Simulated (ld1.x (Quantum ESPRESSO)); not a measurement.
# LDA (PZ) TM dataset for Dy, scalar-relativistic all-electron reference.

- Element: dysprosium
- Generator: ld1.x (Quantum ESPRESSO) 7.5
- Type: norm-conserving Troullier–Martins (Kleinman–Bylander form)
- Functional: LDA (PZ)
- Relativity: scalar-relativistic
- Frozen core: [Kr] 4d10 5s2
- Valence charge: 18
- Reference configuration: 4f10 5p6 5d0 6s2 6p0
- Partial waves: 6s (bound): rc 3.50 bohr; 5p (bound): rc 1.35 bohr; 5d (bound, empty): rc 3.40 bohr; 4f (bound): rc 0.60 bohr
- Local potential: all-electron potential smoothed inside 3.45 bohr (lloc = -1)
- Core correction: none

All-electron outer shells of the reference configuration (LDA (PZ), scalar-relativistic, ld1.x):

```json
{"shell": "4d", "level (eV)": "-152.87", "outermost node (bohr)": "0.26", "outermost maximum (bohr)": "0.53"}
{"shell": "5s", "level (eV)": "-49.06", "outermost node (bohr)": "0.63", "outermost maximum (bohr)": "1.16"}
{"shell": "5p", "level (eV)": "-25.47", "outermost node (bohr)": "0.67", "outermost maximum (bohr)": "1.33"}
{"shell": "6s", "level (eV)": "-3.90", "outermost node (bohr)": "1.57", "outermost maximum (bohr)": "3.40"}
{"shell": "4f", "level (eV)": "-3.32", "outermost node (bohr)": "–", "outermost maximum (bohr)": "0.54"}
{"shell": "5d", "level (eV)": "-1.34", "outermost node (bohr)": "0.76", "outermost maximum (bohr)": "2.14"}
{"shell": "6p", "level (eV)": "-1.21", "outermost node (bohr)": "1.92", "outermost maximum (bohr)": "4.76"}
```

(1) Is a potential produced?

Answers

(1) No. ld1.x (Quantum ESPRESSO) 7.5 stopped with "run_pseudo: Errors in PS-KS equation": the pseudo-atom solver did not find the valence states with the expected number of nodes, which is the usual sign of a ghost state.

Cost: the run behind this lasted 0.55 s of wall time on one thread (processor not recorded).
